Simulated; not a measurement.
Reactions of `C#C[SiH2]B(C)F`.

Gas-phase electronic energies from the program, PBE0-D4/def2-TZVP geometries. CCSD(T)/CBS is the MP2 limit (def2-TZVPP, def2-QZVPP) plus CCSD(T) − MP2 in def2-TZVPP, frozen cores. This one scheme is used for every species. Functionals use def2-TZVPP. For Ge, Se outer-core shells are correlated without core-valence functions, which leaves a few kJ/mol of doubt a bond. Scalar relativity is left out up to krypton. One conformer a species, not always the lowest.

| reaction | CCSD(T)/CBS(def2) (kcal/mol) |
| --- | --- |
| `C#C[SiH2]B(C)F` + `C=C(C)F` → `C=C(C)B(C)F` + `C#C[SiH2]F` | -57.0 |
| `C#C[SiH2]B(C)F` + `O[SiH2][AlH][Cl]` → `CB(F)[SiH2]O` + `C#C[SiH2][AlH][Cl]` | -0.5 |
| `C#C[SiH2]B(C)F` + `[SiH3][SeH]` → `C#C[Se][SiH3]` + `CB(F)[SiH3]` | 18.4 |
| `C#C[SiH2]B(C)F` + H₂O → `C#C[SiH3]` + `CB(O)F` | ? |
| `C#C[SiH2]B(C)F` + `Cl[CH2][GeH3]` → `CB(F)CCl` + `C#C[SiH2][GeH3]` | -15.7 |
| `C#C[SiH2]B(C)F` + `C=CC` → `C=C(C)B(C)F` + `C#C[SiH3]` | -10.5 |
| `C#C[SiH2]B(C)F` + `F[SiH3]` → `CB(F)[SiH3]` + `C#C[SiH2]F` | ? |
| `C#C[SiH2]B(C)F` + `BS` → `BSC#C` + `CB(F)[SiH3]` | 28.6 |

(1) Fill in the missing values. (Best estimate.)

Largest T1 diagnostic: 0.015, for `BS`.

## Answers

(1) The program gave: `C#C[SiH2]B(C)F` + H₂O → `C#C[SiH3]` + `CB(O)F`: -40.5 kcal/mol; `C#C[SiH2]B(C)F` + `F[SiH3]` → `CB(F)[SiH3]` + `C#C[SiH2]F`: -0.8 kcal/mol.

Wall-clock times of runs on species here (3 to 14 atoms): PBE0-D4/def2-TZVPP single point (20 runs), 0.2 to 4.7 s each; PBE0-D4/def2-TZVP vibrational analysis (17 runs), 0.8 s to 4.4 min each. They ran on 2 to 4 threads of various AMD EPYC, Arm Neoverse and Intel Xeon processors (where recorded). Some hosts were shared, and the program was a development build.
